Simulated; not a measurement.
Reactions of C₂H₇AlO₂ (`C[CH2][Al]([OH])[OH]`).

Isolated molecules relaxed with PBE0-D4/def2-TZVP; ΔE leaves out vibrations. CCSD(T)/CBS is the MP2 limit (def2-TZVPP, def2-QZVPP) plus CCSD(T) − MP2 in def2-TZVPP, frozen cores. This one scheme is used for every species. DFT in def2-TZVPP. For Ge, Se outer-core shells are correlated without core-valence functions, which leaves a few kJ/mol of doubt a bond. Scalar relativity is left out up to krypton. One conformer a species, not always the lowest.

```csv
reaction,CCSD(T)/CBS(def2) (eV)
`C[CH2][Al]([OH])[OH]` → `C[O][AlH][O]C`,?
`C[CH2][Al]([OH])[OH]` + HCl → `C[CH2][Al]([OH])[Cl]` + H₂O,-0.37
`C[CH2][Al]([OH])[OH]` → `CO[CH2][AlH][OH]`,3.01
`C[CH2][Al]([OH])[OH]` + NH₃ → `[NH2][Al]([OH])[OH]` + ethane,?
`C[CH2][Al]([OH])[OH]` + NH₃ → `N[CH2][Al]([OH])[OH]` + CH₄,?
`C[CH2][Al]([OH])[OH]` + H₂ → `C[CH2][AlH][OH]` + H₂O,1.27
`C[CH2][Al]([OH])[OH]` + ethanol → diethyl ether + `[OH][AlH][OH]`,0.62
`C[CH2][Al]([OH])[OH]` + NH₃ → `C[CH2][Al]([NH2])[OH]` + H₂O,0.49
`C[CH2][Al]([OH])[OH]` + `C[BH][GeH3]` → `CC[BH][GeH3]` + `[CH3][Al]([OH])[OH]`,-0.12
`C[CH2][Al]([OH])[OH]` + `[SiH3][SeH]` → `CC[Se][SiH3]` + `[OH][AlH][OH]`,0.32
```

Q: Fill in the missing values. (An estimate is asked.)

A: Computed: `C[CH2][Al]([OH])[OH]` → `C[O][AlH][O]C`: +1.59 eV; `C[CH2][Al]([OH])[OH]` + NH₃ → `[NH2][Al]([OH])[OH]` + ethane: -1.01 eV; `C[CH2][Al]([OH])[OH]` + NH₃ → `N[CH2][Al]([OH])[OH]` + CH₄: +0.45 eV.

Largest T1 diagnostic: 0.012, for `[OH][AlH][OH]`.

Wall-clock times of runs on species here (2 to 15 atoms): PBE0-D4/def2-TZVPP single point (22 runs), 0.05 to 3.7 s each; PBE0-D4/def2-TZVP relaxation (22 runs), 0.15 to 63 s each; MP2/def2-QZVPP single point (15 runs), 5.5 to 33 s each; PBE0-D4/def2-TZVP vibrational analysis (20 runs), 0.15 s to 3.2 min each. They ran on 2 to 4 threads of various AMD EPYC, Arm Neoverse and Intel Xeon processors (where recorded). Some hosts were shared, so the times are rough. The program was a development build.
